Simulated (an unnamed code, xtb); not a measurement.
# Relative energy of two structures of CBFN+

Structure I: `N#C[B+]F`, a singlet. Structure II: a singlet given by its coordinates. Both are isolated ions in the gas phase, relaxed with B3LYP/6-31G*.

I (Å):

```xyz
4

C     0.0000    0.0000   -0.7395
B     0.0000    0.0000    0.7092
F     0.0000    0.0000    1.9400
N     0.0000    0.0000   -1.9096
```

II (Å):

```
atom   x (Å)   y (Å)    z (Å)
   C  0.0000  0.0000  -1.8839
   B  0.0000  0.0000   0.6561
   F  0.0000  0.0000   1.8944
   N  0.0000  0.0000  -0.6666
```

Close contacts (Å): C1–N4 1.22, B2–F3 1.24, B2–N4 1.32.

Energies in hartree; the thermal terms are from B3LYP/6-31G* harmonic frequencies (ideal gas, rigid rotor, one conformer each, 298.15 K, 1 atm) and include the zero-point energy:

```
                                I           II
E, CCSD(T)/def2-TZVPP  −216.881933  −216.888568
    zero-point energy     0.014349     0.014012
         H(298 K) − E     0.019363     0.019079
         G(298 K) − E    −0.009485    −0.009850
```

Q: Work out ΔE, ΔE₀, ΔH and ΔG for I → II in kcal/mol (1 Eh = 627.51 kcal/mol) and the equilibrium ratio [II]/[I].

A: 1. ΔE = −216.888568 − (−216.881933) = −0.006635 Eh = −4.16 kcal/mol.
2. ΔE₀ = ΔE + ΔZPE = −0.006635 + (−0.000337) Eh = −4.37 kcal/mol.
3. ΔH = ΔE + (−0.000284) Eh = −4.34 kcal/mol.
4. ΔG = ΔE + (−0.000365) Eh = −4.39 kcal/mol, so ΔS = (ΔH − ΔG)/T = +0.7 J/(mol K).
5. kT = 0.9442 mEh, so K = [II]/[I] = exp(−ΔG/kT) = exp(+7.41) ≈ 1.7 × 10^3.

Structure II is favoured at this temperature. An error of 1 kcal/mol in ΔG would change K by a factor of 5.4. GFN2-xTB, MP2/def2-TZVPP gave ΔE the other sign. Mirror images and further conformers aren't counted.

Other levels gave ΔE = +2.7 (GFN2-xTB); −12.1 (HF/STO-3G, GFN2-xTB geometries); −5.8 (r2SCAN-D4/def2-SVP, GFN2-xTB geometries); −7.1 (B3LYP/6-31G*); −21.4 (HF/def2-TZVPP); +2.7 (MP2/def2-TZVPP) kcal/mol. The correlated steps freeze 4 core orbitals. Programs: unnamed code, xtb 6.7.1.

Wall times with 4 atoms in the input: unnamed code (9 runs), 0.46 to 54 s each. They ran on one thread of Intel Xeon at 2.5 GHz (Skylake/Cascade Lake). The times give a sense of scale. The hosts were shared with other jobs. The unnamed code was a development build.
